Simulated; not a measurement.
The same redistribution along the group B, Al, In.

Program: an electronic-structure code. Geometries: PBE0-D4/def2-TZVP. ΔE: electronic, gas phase. CCSD(T)/CBS is the MP2 limit (def2-TZVPP, def2-QZVPP) plus CCSD(T) − MP2 in def2-TZVPP, frozen cores. Functionals use def2-TZVPP. def2 core potentials past Kr. For Br, In outer-core shells are correlated without core-valence functions, which leaves a few kJ/mol of doubt a bond. Scalar relativity is left out up to krypton. One conformer a species, not always the lowest.

```
                                                                     reaction  RPA@PBE/def2-TZVPP (kJ/mol)  CCSD(T)/def2-SVP (kJ/mol)  CCSD(T)/CBS(def2) (kJ/mol)
                          `NB(N)Br` + `C[SiH](F)P` → `CB(N)Br` + `N[SiH](F)P`                           13                         21                          13
`[NH2][Al]([NH2])[Br]` + `C[SiH](F)P` → `[CH3][Al]([NH2])[Br]` + `N[SiH](F)P`                           16                         17                          15
`[NH2][In]([NH2])[Br]` + `C[SiH](F)P` → `[CH3][In]([NH2])[Br]` + `N[SiH](F)P`                          -49                        -47                         -51
```

Largest T1 diagnostic: 0.012, for `[NH2][In]([NH2])[Br]`.

Wall-clock times of runs on species here (8 to 10 atoms): PBE0-D4/def2-TZVPP single point (8 runs), 1.1 to 7 s each; PBE0-D4/def2-TZVP vibrational analysis (8 runs), 41 s to 3.6 min each. They ran on 2 to 4 threads of various AMD EPYC, Arm Neoverse and Intel Xeon processors (where recorded). Some hosts were shared with other jobs. The program was a development build.
